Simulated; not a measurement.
## Redistribution: C3H7ClSn + C2H6OSn → C3H8OSn + C2H5ClSn

Species: C3H7ClSn `C[CH](C)[Sn][Cl]`, singlet; C2H6OSn `C[CH2][Sn][OH]`, singlet; C3H8OSn `C[CH](C)[Sn][OH]`, singlet; C2H5ClSn `C[CH2][Sn][Cl]`, singlet. The partners trade Cl for OH; both sit on Sn, so the bond types are kept.

Shapes, held fixed at every level: PBE0-D4/def2-TZVP. Flexible molecules stand in one conformer, not always the lowest. Programs: an electronic-structure code. The zero-point and thermal change to 298 K, harmonic and unscaled (PBE0-D4/def2-TZVP), is -0.1 kJ/mol.

```
               level                    kind  ΔH(298 K) (kJ/mol)  less CCSD(T)/def2-TZVPP core time (sum over the molecules)
   PBE-D4/def2-TZVPP                     GGA                +4.6                     +0.6                               65 s
r2SCAN-D4/def2-TZVPP                meta-GGA                +4.4                     +0.4                            1.8 min
  wB97X-V/def2-TZVPP  range-separated hybrid                +4.2                     +0.2                              3 min
   B2PLYP/def2-TZVPP           double hybrid                +3.7                     -0.3                            2.5 min
      MP2/def2-TZVPP     perturbation theory                +4.6                     +0.6                                  –
     CCSD/def2-TZVPP   coupled cluster or CI                +3.5                     -0.5                                  –
  CCSD(T)/def2-TZVPP   coupled cluster or CI                +4.0                      0.0                             85 min
```

The highest level, CCSD(T)/def2-TZVPP, gives ΔH(298 K) = +4.0 kJ/mol; the levels span +3.5 to +4.6. The column of differences is taken from that level and isn't an error. No measured value is set beside it here. For atoms past krypton def2 sets carry core potentials with scalar relativity. Outer-core shells of Sn are correlated in most correlated rows, in sets that cover them unevenly. Core time is wall time times threads, on shared x86 and Arm servers, and rough.

Run times: 24 timed runs behind this (inputs of 9 to 13 atoms) took 2.3 s to 5.2 min of wall time each (median 7.3 s), on 2 to 8 threads of AMD EPYC 7R13 or Arm Neoverse V1, plus one NVIDIA H100 GPU for 2 of the runs. For example: PBE-D4/def2-TZVPP single point (4 runs), 2.3 to 7.5 s each on 2 to 8 threads; CCSD(T)/def2-TZVPP single point (4 runs), 4.8 s to 5.2 min each on 2 to 8 threads, plus one NVIDIA H100 GPU for one of the runs. Each time covers all that its run computed. The hosts and some GPUs were shared, and the program was a development build.
